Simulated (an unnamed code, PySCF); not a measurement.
C4H9AlO, singlet, at a GFN2-xTB geometry (such geometries of metal compounds can be far from the true shape), with bond 6-2 at 2.4 times its length. Base run: CASSCF(6,4)/STO-3G in PySCF.

The PySCF input:
```python
from pyscf import gto, scf, mcscf
import numpy

mol = gto.Mole()
mol.atom = '''
    Al   -0.091848    0.005728    0.943629
    C     0.252421   -1.141749   -0.693811
    C    -0.171554   -0.475729   -1.947619
    C     0.627254    0.201915   -2.759109
    H    -0.273735   -2.095419   -0.567765
    H     2.825365   -1.690027   -0.778733
    H    -1.227121   -0.548626   -2.183532
    H     1.681347    0.304872   -2.556303
    H     0.263673    0.681256   -3.652123
    C    -0.630067    1.923180    0.828195
    H    -0.725884    2.258121   -0.205498
    H     0.096374    2.576970    1.317184
    H    -1.588101    2.104789    1.322229
    O     0.117515   -0.734073    2.398292
    H     0.234541   -1.159340    3.235547
'''
mol.basis = 'sto-3g'
mol.charge = 0
mol.spin = 0
mol.verbose = 3
mol.build()

mf = scf.RHF(mol)
mf.kernel()
mc = mcscf.CASSCF(mf, 4, 6)
mc.fix_spin_(ss=0.0)
mc.kernel()
occ = numpy.linalg.eigvalsh(mc.fcisolver.make_rdm1(mc.ci, mc.ncas, mc.nelecas))[::-1]
ss = mc.fcisolver.spin_square(mc.ci, mc.ncas, mc.nelecas)[0]
print('natural occupations', occ.round(4), ' <S^2>', round(ss, 4))
```

Programs used: unnamed code, PySCF; a row that names a program was run with it.

Each row names what was changed in the base input (with any setting that the change needs).

```
change                                                ΔE vs base (kcal/mol)  natural occupations  <S^2> of the state        outcome
----------------------------------------------------  ---------------------  -------------------  ------------------  -------------
base                                                                  0.000  2.00 2.00 1.30 0.70                0.00      converged
active space = 8 electrons, 9 orbitals                                    -                    -                   -  not converged
state_average = 2 states                                               2.97                    -                   -      converged
start = MP2 natural orbitals                                         -0.008  2.00 2.00 1.30 0.70                0.00      converged
fix_spin_ = off                                                       0.000  2.00 2.00 1.30 0.70                0.00      converged
active space = 2 electrons, 3 orbitals                                0.043       1.30 0.70 0.00                0.00      converged
code = unnamed; correction = SC-NEVPT2, all electrons                 -168.2                    -                   -      converged
orbitals = fixed (CASCI)                                              10.64  2.00 2.00 1.32 0.68                0.00      converged
code = unnamed                                                         0.004                    -                   -      converged
solver = newton                                                      -0.007  2.00 2.00 1.30 0.70                0.00      converged
active space = 4 electrons, 4 orbitals                               -25.53  1.89 1.30 0.70 0.11                0.00      converged
```

Active orbitals are taken around the Fermi level unless the row says otherwise; CASSCF can end in different local minima, and two programs can end on different orbitals. State-averaged rows give the lowest state.

The unnamed code warned in this series: the state or the total is in doubt.
